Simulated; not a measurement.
Reactions of C2H7BFN, SMILES `CCB(N)F`.

Isolated molecules relaxed with PBE0-D4/def2-TZVP; ΔE leaves out vibrations. CCSD(T)/CBS adds triple-zeta CCSD(T) − MP2 to the extrapolated MP2 energy (def2 sets, frozen cores). This one scheme is used for every species, atoms too. For atomizations the MP2-based limit and the directly extrapolated one differ by several kJ/mol either way, and by 10 to 25 for some Ge, Se and Sn compounds, so smaller differences from it don't rank the levels. No spin–orbit coupling; open shells (•) take unrestricted orbitals. Spin–orbit coupling would lower the free atoms: a little for B, C, F. For Br outer-core shells are correlated without core-valence functions, so the limit isn't a true one: a few kJ/mol of doubt a bond, and 10 to 20 or more in all where bonds break to atoms. Scalar relativity is left out up to krypton. Each species was taken in one conformer, which may not be the lowest.

**Question.** Order these by ΔE at CCSD(T)/CBS, lowest first. (Best estimate.)
A. `CCB(N)F` + CH₃OH → `COB(N)F` + `CC`
B. `CCB(N)F` + H₂ → `CB(N)F` + CH₄
C. `CCB(N)F` + H₂S → `CCB(F)S` + NH₃
D. `CCB(N)F` → `NBF` + `C=C`
E. `CCB(N)F` → `CC(N)BF`
F. `CCB(N)F` + HBr → `CCB(F)Br` + NH₃
G. `CCB(N)F` → B• + 2 C• + F• + 7 H• + N•
H. `CCB(N)F` → `BCC(N)F`

**Answer.** A (-1.25 eV), B (-0.82 eV), F (+0.36 eV), C (+0.48 eV), D (+1.48 eV), E (+2.12 eV), H (+3.93 eV), G (+50.16 eV).

Largest T1 diagnostic: 0.014, for B•.

Wall-clock times of runs on species here (2 to 12 atoms): PBE0-D4/def2-TZVP relaxation (16 runs), 0.15 to 36 s each on 2 to 4 threads, plus one NVIDIA H100 GPU for one of the runs; PBE0-D4/def2-TZVP vibrational analysis (13 runs), 0.15 s to 2.1 min each on 2 to 4 threads. They ran on various AMD EPYC and Arm Neoverse processors (where recorded). Some hosts and some GPUs were shared with other jobs. The program was a development build.
